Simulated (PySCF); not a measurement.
Molecule: N-acetylpyrrolidine, C$_{6}$H$_{11}$NO.

Bonds (- single, = double, # triple, : aromatic): C1-C2, C2=O3, C2-N4, N4-C5, C5-C6, C6-C7, C7-C8, C8-N4. C1 carries H9, H10, H11; C5 carries H12, H13; C6 carries H14, H15; C7 carries H16, H17; C8 carries H18, H19.

Frames of a GFN2-xTB Langevin trajectory at 400 K; GIAO PBE0/pcSseg-1 shieldings in PySCF, gas phase, non-relativistic; equivalent atoms averaged within each frame.

Scale: TMS for ¹³C (σref 186.93), ¹H (σref 31.72); H2O for ¹⁷O (σref 336.08); ¹⁵N (σref 267.73) against NH3 (reference shieldings calculated alike). The references are static minima.

How do the shifts (ppm) fluctuate along the trajectory?

## Answers


```tsv
time (fs)	C2	C5	C8	C7	C6	C1	O3	N4	H12/H13	H9/H10/H11
250	179.4	62.5	38.9	37.5	33.8	21.3	473.2	160.3	4.70	2.91
425	181.3	59.4	54.2	30.3	31.7	26.4	468.5	164.6	4.24	2.10
625	173.9	53.1	51.8	29.2	39.9	20.0	455.5	129.0	3.91	1.45
800	179.4	45.5	61.7	25.9	36.0	23.8	480.6	143.0	3.03	2.09
1000	175.3	51.9	48.4	26.4	32.4	27.3	452.6	155.8	3.79	2.21
mean of frames	177.9	54.5	51.0	29.9	34.8	23.8	466.1	150.5	3.93	2.15
standard deviation	3.2	6.7	8.4	4.7	3.3	3.2	11.9	14.5	0.61	0.52
```

5 frames give an uncertainty of the mean of about the standard deviation over 2.2 at best, since frames this close in time may not be independent; classical motion lacks zero-point vibration, and the reference would need the same averaging.

Timing: 5 timed runs behind this (PBE0/pcSseg-1 NMR shielding; inputs of 19 atoms) took 40 to 53 s of wall time each (median 52 s), on one thread of Intel Xeon Platinum 8488C. The hosts were shared, so the times are rough.
